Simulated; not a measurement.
A set of 12 reactions (substitution), with CCSD(T)/CBS values in kJ/mol:

```
                                                                                            reaction     ΔE
`CC(C)(C)N([SiH3])[SiH3]` + `[CH3][GeH]([NH2])[F]` → `[CH3][GeH]([F])[NH]C(C)(C)C` + `[SiH3]N[SiH3]`  -13.5
                                            `[NH2][AlH][CH2]Br` + CH₃NH₂ → `CN[CH2][AlH][NH2]` + HBr   32.9
                                                    `N=C(N)[SiH2]N` + CH₃SH → `CSC(=N)N` + `N[SiH3]`   20.4
                                   `C[SiH]1[NH][AlH]1` + `CC[SeH]` → `CC[Se]C` + `[NH]1[AlH][SiH2]1`   43.8
                                      `[CH3][InH][C]#N` + `FC1(S)CO1` → `CSC1(F)CO1` + `N#[C][InH2]`   31.3
                                                                 `C=C(C)CC` + H₂S → `C=C(C)CS` + CH₄   -1.8
                                     `[NH2][GeH2][CH2]O` + `N[SiH2]S` → `OCN[SiH2]S` + `[NH2][GeH3]`   22.5
                                                  `CBCSC` + `[OH][Cd][Cl]` → `C[O][Cd][Cl]` + `CBCS`   49.2
                                                               `ClCC1=CN1` + NH₃ → `NC1=CN1` + `CCl`   15.0
              `C=[C](C)[AlH][CH3]` + `O[SiH](F)[O][GeH3]` → `CO[SiH](F)[O][GeH3]` + `C=[C](C)[AlH2]`  101.8
                                                                `C/C=C\CC` + HCl → `CC/C=C\Cl` + CH₄   10.5
                        `FC[SiH]([SiH3])[SiH3]` + `S[SiH2]Cl` → `FCS[SiH2]Cl` + `[SiH3][SiH2][SiH3]`   20.3
```

Isolated molecules relaxed with PBE0-D4/def2-TZVP; ΔE leaves out vibrations. CBS: MP2 limit from def2 TZ/QZ plus the TZ coupled-cluster correction, frozen cores. This one scheme is used for every species. Double bonds are as drawn, so ΔE can hold a change between cis and trans. DFT in def2-TZVPP. B3LYP here is the variant with VWN-RPA as its local correlation; programs differ in this. Elements past krypton have def2 core potentials. For Br, Cd, Ge, In, Se outer-core shells are correlated without core-valence functions, which leaves a few kJ/mol of doubt a bond. Scalar relativity is left out up to krypton. Each species was taken in one conformer, which may not be the lowest. Close contacts that the SMILES don't draw, and that count in the energies: Br···Al 2.84 Å in `[NH2][AlH][CH2]Br`; S···B 2.15 Å in `CBCS`.

(1) Give the mean, mean absolute and largest difference (level minus CCSD(T)/CBS, kJ/mol) for: PBE-D4, r2SCAN-D4, ωB97M-V, B2PLYP, PBE, PBE0, B3LYP, HF/def2-TZVPP, MP2/def2-TZVPP, CCSD/def2-TZVPP, CCSD(T)/def2-TZVPP, HF/def2-QZVPP, MP2/CBS(def2), CCSD/CBS(def2). (Estimate.)

The largest T1 diagnostic in the set is 0.016, for `C[O][Cd][Cl]` (customary mark 0.02).

CCSD(T)/CBS is a level of theory with its own doubt, and the functionals carry their triple-zeta basis error, so these figures describe this set and don't rank the functionals.

Results:

(1) The calculation gave: 
```tsv
level	mean	mean absolute	largest
PBE-D4	-5.3	6.4	-17.8
r2SCAN-D4	-4.4	5.3	-18.5
ωB97M-V	-2.2	3.3	-10.9
B2PLYP	-3.3	3.5	-12.2
PBE	-5.3	5.6	-20.5
PBE0	-4.0	4.3	-19.0
B3LYP	-4.5	4.9	-19.2
HF/def2-TZVPP	-4.5	8.8	-20.2
MP2/def2-TZVPP	-0.6	2.3	-5.7
CCSD/def2-TZVPP	-0.9	2.8	-5.1
CCSD(T)/def2-TZVPP	-1.5	2.2	-9.3
HF/def2-QZVPP	-4.3	9.1	-20.4
MP2/CBS(def2)	0.9	3.1	7.5
CCSD/CBS(def2)	0.6	1.6	4.3
```

Wall times of runs on species here (2 to 22 atoms): PBE-D4/def2-TZVPP single point (47 runs), 0.2 to 13 s each on 2 to 6 threads, plus one NVIDIA H100 GPU for 4 of the runs; r2SCAN-D4/def2-TZVPP single point (47 runs), 0.45 to 11 s each on 2 to 6 threads, plus one NVIDIA H100 GPU for 4 of the runs; wB97M-V/def2-TZVPP single point (47 runs), 0.7 to 22 s each on 2 to 6 threads, plus one NVIDIA H100 GPU for 4 of the runs; CCSD(T)/def2-QZVPP single point (10 runs), 0.95 to 49 s each on 2 to 4 threads, plus one NVIDIA H100 GPU for 2 of the runs; PBE0-D4/def2-TZVP relaxation (47 runs), 0.6 s to 1.7 min each on 2 to 6 threads, plus one NVIDIA H100 GPU for 4 of the runs; PBE0-D4/def2-TZVP vibrational analysis (36 runs), 1.5 s to 4.2 min each on 2 to 4 threads, plus one NVIDIA H100 GPU for one of the runs. They ran on various AMD EPYC, Arm Neoverse and Intel Xeon processors (where recorded). Some hosts and some GPUs were shared, so the times are rough. The program was a development build.
